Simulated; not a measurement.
Nudged elastic band run: ClH₂SbSeTe

input.yaml

```yaml
crystal:
  periodic: [false, false, false]
  atoms:
    - { symbol: Cl, position_ang: [-0.832686, -2.538521, 0.680416] }
    - { symbol: Sb, position_ang: [-0.270206, -0.198943, 0.976127] }
    - { symbol: Se, position_ang: [2.17616, -0.626919, 0.202371] }
    - { symbol: Te, position_ang: [-1.06434, 0.925087, -1.459341] }
    - { symbol: H, position_ang: [2.499317, 0.82875, 0.300541] }
    - { symbol: H, position_ang: [-2.466146, 1.546646, -0.746213] }
basis:
  gaussian: { orbitals: def2-mTZVP }
hamiltonian:
  xc: pbe
  dispersion: d4
neb:
  order_check: false
  images: 7
  f_tol: 0.05
  max_iterations: 60
  final_atoms:
    - { symbol: Cl, position_ang: [-0.99130416, -2.48901025, 0.60639845] }
    - { symbol: Sb, position_ang: [-0.25110238, -0.30338345, 1.33804287] }
    - { symbol: Se, position_ang: [1.88186101, -0.47649413, -0.13628391] }
    - { symbol: Te, position_ang: [-1.78089703, 1.41643305, -0.28712932] }
    - { symbol: H, position_ang: [2.19392236, 0.96575992, 0.09388468] }
    - { symbol: H, position_ang: [-1.0103808, 0.82279486, -1.66101177] }
  initial_path:
    images:
      - { positions_ang: [[-0.832686, -2.538521, 0.680416], [-0.270206, -0.198943, 0.976127], [2.17616, -0.626919, 0.202371], [-1.06434, 0.925087, -1.459341], [2.499317, 0.82875, 0.300541], [-2.466146, 1.546646, -0.746213]] }
      - { positions_ang: [[-0.89727642, -2.51343639, 0.64100433], [-0.25734404, -0.24109384, 1.09785371], [2.05934826, -0.56343187, 0.09493943], [-1.21982234, 0.99767387, -1.15940091], [2.37762755, 0.89609866, 0.23570223], [-2.02043402, 1.36028957, -0.95619779]] }
      - { positions_ang: [[-0.96186683, -2.48835178, 0.60159266], [-0.24448208, -0.28324469, 1.21958043], [1.94253652, -0.49994473, -0.01249214], [-1.37530468, 1.07026074, -0.85946082], [2.2559381, 0.96344732, 0.17086346], [-1.57472203, 1.17393314, -1.16618259]] }
      - { positions_ang: [[-1.02645725, -2.46326717, 0.56218099], [-0.23162011, -0.32539553, 1.34130714], [1.82572478, -0.4364576, -0.11992371], [-1.53078702, 1.14284761, -0.55952073], [2.13424865, 1.03079598, 0.10602469], [-1.12901005, 0.98757671, -1.37616738]] }
      - { positions_ang: [[-1.09104767, -2.43818256, 0.52276932], [-0.21875815, -0.36754638, 1.46303386], [1.70891304, -0.37297046, -0.22735528], [-1.68626935, 1.21543448, -0.25958064], [2.0125592, 1.09814464, 0.04118591], [-0.68329806, 0.80122029, -1.58615217]] }
      - { positions_ang: [[-1.06611179, -2.45088948, 0.5436766], [-0.22684421, -0.35150565, 1.43178611], [1.75215003, -0.39885138, -0.20458744], [-1.70992627, 1.26568412, -0.26646781], [2.05789999, 1.06504846, 0.05436061], [-0.76506875, 0.80661393, -1.60486707]] }
      - { positions_ang: [[-1.04117592, -2.4635964, 0.56458388], [-0.23493027, -0.33546491, 1.40053836], [1.79538702, -0.4247323, -0.18181959], [-1.73358319, 1.31593376, -0.27335498], [2.10324078, 1.03195228, 0.0675353], [-0.84683943, 0.81200757, -1.62358197]] }
      - { positions_ang: [[-1.01624004, -2.47630333, 0.58549116], [-0.24301632, -0.31942418, 1.36929062], [1.83862402, -0.45061321, -0.15905175], [-1.75724011, 1.3661834, -0.28024215], [2.14858157, 0.9988561, 0.08070999], [-0.92861011, 0.81740122, -1.64229687]] }
      - { positions_ang: [[-0.99130416, -2.48901025, 0.60639845], [-0.25110238, -0.30338345, 1.33804287], [1.88186101, -0.47649413, -0.13628391], [-1.78089703, 1.41643305, -0.28712932], [2.19392236, 0.96575992, 0.09388468], [-1.0103808, 0.82279486, -1.66101177]] }
```

Command:

```bash
$ dft run input.yaml --threads 2 --pin off --max-ram 3072MiB --backend cpu --events-out ev --progress --plain --runs-dir out
```

Output, in part (warnings, iteration lines, the closing report on the highest movable image, with atoms numbered from 0):

```
NEB end point (image 0): max|allowed force component| = 1.461e-2 eV/Å (the criterion of neb.relax_end_points is 1.000e-2)
NEB end point (image 8): max|allowed force component| = 5.225e-3 eV/Å (the criterion of neb.relax_end_points is 1.000e-2)
NEB iter   1: max|band force component| = 1.405e3 eV/Å  barrier→ = 269.4051 eV  barrier← = 269.3558 eV  Δτ_max = 0.2000 Å  (267 SCF iters)
NEB iter   2: max|band force component| = 5.564e2 eV/Å  barrier→ = 128.6428 eV  barrier← = 128.5935 eV  Δτ_max = 0.1992 Å  (244 SCF iters)
NEB iter   3: max|band force component| = 3.085e2 eV/Å  barrier→ = 85.0108 eV  barrier← = 84.9615 eV  Δτ_max = 0.2000 Å  (234 SCF iters)
NEB iter   4: max|band force component| = 1.488e2 eV/Å  barrier→ = 47.5853 eV  barrier← = 47.5360 eV  Δτ_max = 0.1976 Å  (230 SCF iters)
NEB iter   5: max|band force component| = 7.634e1 eV/Å  barrier→ = 25.3040 eV  barrier← = 25.2548 eV  Δτ_max = 0.1996 Å  (232 SCF iters)
NEB iter   6: max|band force component| = 4.559e1 eV/Å  barrier→ = 13.4424 eV  barrier← = 13.3932 eV  Δτ_max = 0.1960 Å  (232 SCF iters)
NEB iter   7: max|band force component| = 2.514e1 eV/Å  barrier→ = 7.0584 eV  barrier← = 7.0091 eV  Δτ_max = 0.1955 Å  (233 SCF iters)
NEB iter   8: max|band force component| = 1.517e1 eV/Å  barrier→ = 3.7833 eV  barrier← = 3.7340 eV  Δτ_max = 0.1993 Å  (243 SCF iters)
NEB iter   9: max|band force component| = 8.887e0 eV/Å  barrier→ = 2.4703 eV  barrier← = 2.4211 eV  Δτ_max = 0.1956 Å  (233 SCF iters)
NEB iter  10: max|band force component| = 5.157e0 eV/Å  barrier→ = 0.9631 eV  barrier← = 0.9138 eV  Δτ_max = 0.2000 Å  (243 SCF iters)
NEB iter  11: max|band force component| = 1.725e0 eV/Å  barrier→ = 0.4414 eV  barrier← = 0.3922 eV  Δτ_max = 0.1910 Å  (236 SCF iters)
NEB iter  12: max|band force component| = 1.235e0 eV/Å  barrier→ = 0.2667 eV  barrier← = 0.2174 eV  Δτ_max = 0.1725 Å  (223 SCF iters)
NEB iter  13: max|band force component| = 8.288e-1 eV/Å  barrier→ = 0.1851 eV  barrier← = 0.1359 eV  Δτ_max = 0.0916 Å  (223 SCF iters)
NEB iter  14: max|band force component| = 2.756e-1 eV/Å  barrier→ = 0.1819 eV  barrier← = 0.1327 eV  CI = image 4  Δτ_max = 0.1320 Å  (220 SCF iters)
NEB iter  15: max|band force component| = 2.374e-1 eV/Å  barrier→ = 0.1821 eV  barrier← = 0.1328 eV  CI = image 4  Δτ_max = 0.0280 Å  (219 SCF iters)
NEB iter  16: max|band force component| = 1.424e-1 eV/Å  barrier→ = 0.1814 eV  barrier← = 0.1321 eV  CI = image 4  Δτ_max = 0.0764 Å  (227 SCF iters)
NEB iter  17: max|band force component| = 8.477e-2 eV/Å  barrier→ = 0.1810 eV  barrier← = 0.1318 eV  CI = image 4  Δτ_max = 0.1248 Å  (228 SCF iters)
NEB iter  18: max|band force component| = 2.157e-1 eV/Å  barrier→ = 0.1803 eV  barrier← = 0.1310 eV  CI = image 4  Δτ_max = 0.0622 Å  (222 SCF iters)
NEB iter  19: max|band force component| = 9.020e-2 eV/Å  barrier→ = 0.1786 eV  barrier← = 0.1293 eV  CI = image 4  Δτ_max = 0.1241 Å  (218 SCF iters)
NEB iter  20: max|band force component| = 1.093e-1 eV/Å  barrier→ = 0.1742 eV  barrier← = 0.1249 eV  CI = image 4  Δτ_max = 0.0622 Å  (217 SCF iters)
NEB iter  21: max|band force component| = 8.817e-2 eV/Å  barrier→ = 0.1703 eV  barrier← = 0.1211 eV  CI = image 4  Δτ_max = 0.0620 Å  (218 SCF iters)
NEB iter  22: max|band force component| = 7.762e-2 eV/Å  barrier→ = 0.1668 eV  barrier← = 0.1175 eV  CI = image 4  Δτ_max = 0.0620 Å  (220 SCF iters)
NEB iter  23: max|band force component| = 6.499e-2 eV/Å  barrier→ = 0.1628 eV  barrier← = 0.1136 eV  CI = image 4  Δτ_max = 0.0620 Å  (221 SCF iters)
NEB iter  24: max|band force component| = 7.414e-2 eV/Å  barrier→ = 0.1584 eV  barrier← = 0.1092 eV  CI = image 4  Δτ_max = 0.0620 Å  (221 SCF iters)
NEB iter  25: max|band force component| = 6.660e-2 eV/Å  barrier→ = 0.1533 eV  barrier← = 0.1041 eV  CI = image 4  Δτ_max = 0.0622 Å  (220 SCF iters)
NEB iter  26: max|band force component| = 7.349e-2 eV/Å  barrier→ = 0.1474 eV  barrier← = 0.0981 eV  CI = image 4  Δτ_max = 0.0311 Å  (217 SCF iters)
NEB iter  27: max|band force component| = 7.559e-2 eV/Å  barrier→ = 0.1441 eV  barrier← = 0.0948 eV  CI = image 4  Δτ_max = 0.0621 Å  (223 SCF iters)
NEB iter  28: max|band force component| = 8.194e-2 eV/Å  barrier→ = 0.1370 eV  barrier← = 0.0878 eV  CI = image 4  Δτ_max = 0.0620 Å  (215 SCF iters)
NEB iter  29: max|band force component| = 9.958e-2 eV/Å  barrier→ = 0.1291 eV  barrier← = 0.0799 eV  CI = image 4  Δτ_max = 0.0621 Å  (216 SCF iters)
NEB iter  30: max|band force component| = 9.996e-2 eV/Å  barrier→ = 0.1202 eV  barrier← = 0.0710 eV  CI = image 4  Δτ_max = 0.1235 Å  (217 SCF iters)
NEB iter  31: max|band force component| = 1.121e-1 eV/Å  barrier→ = 0.1003 eV  barrier← = 0.0510 eV  CI = image 4  Δτ_max = 0.1240 Å  (216 SCF iters)
NEB iter  32: max|band force component| = 1.091e-1 eV/Å  barrier→ = 0.0788 eV  barrier← = 0.0295 eV  CI = image 4  Δτ_max = 0.2000 Å  (218 SCF iters)
NEB iter  33: max|band force component| = 2.250e-1 eV/Å  barrier→ = 0.0726 eV  barrier← = 0.0234 eV  CI = image 7  Δτ_max = 0.2000 Å  (243 SCF iters)
NEB iter  34: max|band force component| = 9.306e-2 eV/Å  barrier→ = 0.0749 eV  barrier← = 0.0257 eV  CI = image 7  Δτ_max = 0.1415 Å  (231 SCF iters)
NEB iter  35: max|band force component| = 1.656e-1 eV/Å  barrier→ = 0.0753 eV  barrier← = 0.0261 eV  CI = image 7  Δτ_max = 0.0499 Å  (216 SCF iters)
NEB iter  36: max|band force component| = 7.161e-2 eV/Å  barrier→ = 0.0751 eV  barrier← = 0.0258 eV  CI = image 7  Δτ_max = 0.0265 Å  (227 SCF iters)
NEB iter  37: max|band force component| = 2.406e-2 eV/Å  barrier→ = 0.0746 eV  barrier← = 0.0254 eV  CI = image 7  Δτ_max = 0.0000 Å  (597 SCF iters)
Total energy: -91723.52653204 eV, -3370.7774276130 hartree
Atom 0 at    -0.929770    -2.405547     0.706463 Å, force     0.001408    -0.001225    -0.003565 eV/Å
Atom 1 at    -0.203187    -0.157488     1.226524 Å, force    -0.001092     0.007319     0.006950 eV/Å
Atom 2 at     1.814241    -0.210196    -0.407705 Å, force     0.003954    -0.016780    -0.003668 eV/Å
Atom 3 at    -2.031096     1.283141    -0.359709 Å, force    -0.000674    -0.005599    -0.001685 eV/Å
Atom 4 at     2.615936     0.606389     0.551329 Å, force    -0.006046     0.008537    -0.001466 eV/Å
Atom 5 at    -1.224026     0.819801    -1.763001 Å, force     0.002450     0.007747     0.003433 eV/Å
Dipole moment:     0.149409     0.491672     0.267073 e Å
```

The forces met the threshold. The profile has 3 maxima (images 1, 4, 7) with wells between them (images 2, 5): this band takes more than one step, which may be the mechanism or a detour left from its start path. A structure lower than the first end lies on the path between it and the top, so the climb from that side starts below the end, which may itself be a saddle point or a shallow side well. A vibrational analysis at the climbing image gives one clearly imaginary mode, 109i cm⁻¹: a first-order saddle point.

Final band (atoms are numbered from 1 in the order of the input):

| image | path coordinate (Å) | energy (kcal/mol) | dihedral Se3–Sb2–Te4–H6 (°) |
| --- | --- | --- | --- |
| 0 | 0.00 | 0.0 | -165 |
| 1 | 0.85 | 0.1 | 179 |
| 2 | 1.70 | -0.6 | 170 |
| 3 | 2.56 | 0.1 | 133 |
| 4 | 3.41 | 0.9 | 95 |
| 5 | 4.26 | 0.3 | 60 |
| 6 | 5.11 | 0.7 | 26 |
| 7 | 5.97 | 1.7 | 23 |
| 8 | 6.90 | 1.1 | 29 |

Run time: 13 min on 2 threads of Arm Neoverse V1, with other jobs on the host, peak memory 0.22 GiB.
